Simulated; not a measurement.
Values are calculated unless marked as measured or tabulated.
All-electron atom: the astatine ion At3+ in [Hg] 6p2. Code: a radial shooting solver on a logarithmic mesh with Libxc functionals. Model: scalar-relativistic Kohn-Sham, PBE, spin-unpolarised, spherical densities, point nucleus.

Normalised radial functions P(r) = r R(r), r in bohr:

```
   r/bohr * 5s (the largest magnitude, 1.21, reaches the edge; | marks zero)
0.0006895                             | *
 0.001079                             |  *
 0.001689                             |  *
 0.002644                             |   *
 0.004105                             |    *
 0.006425                             |     *
  0.01006                             |    *
  0.01574                             |*
  0.02464                         *   |
  0.03856                     *       |
  0.06036                         *   |
  0.09447                             |       *
   0.1479                             |         *
   0.2314                 *           |
   0.3622                  *          |
   0.5669                             |                     *
   0.8874                             |                          *
    1.389                             |       *
    2.174                             |*
    3.402                             *
    5.325                             *
```

5s: eigenvalue -216.78 eV, 4 radial nodes at r = 0.0176, 0.0716, 0.185, 0.425 bohr, <r> = 0.788 bohr, 90 % of the charge inside 1.12 bohr.

Timing: the calculation behind this took 0.16 s of wall time on one thread (processor not recorded).
